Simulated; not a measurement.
The gradient vanishes at this geometry of C3H10Si (drawn as CC[SiH2]C).

```xyz
14

C      0.6667     1.2900    -1.6400
C      0.0644     0.9596    -0.2527
Si    -0.0073    -0.8909     0.1204
C     -0.7471    -1.2615     1.8137
H      1.5639     1.9178    -1.5516
H     -0.0494     1.8328    -2.2721
H      0.9647     0.3905    -2.2011
H      0.6417     1.4449     0.5506
H     -0.9567     1.3633    -0.1628
H     -0.8173    -1.5697    -0.9464
H      1.3816    -1.4562     0.0392
H     -0.7762    -2.3448     2.0000
H     -1.7756    -0.8788     1.8880
H     -0.1532    -0.7974     2.6147
```
Charge 0, spin multiplicity 1.

Q: A frequency calculation with PBE/def2-TZVP, restricted follows. What does it show?

A: First-order saddle, 217i cm⁻¹. Modes (cm⁻¹): 217i, 81, 140, 152, 281, 436, 544, 609, 695, 732, 777, 854, 872, 924, 965, 982, 1020, 1184, 1186, 1234, 1368, 1407, 1410, 1411, 1451, 1451, 2132, 2132, 2967, 2971, 2973, 3005, 3025, 3050, 3052, 3055. The lowest imaginary mode moves mainly H5, H6, H7. Stepping along it and relaxing lowers the energy by 2.35 kcal/mol: the bonds are kept (that point against this one: another conformation, H–C–C–Si torsions 60/180° against 0/120°), and the point group is then Cs (minimum).
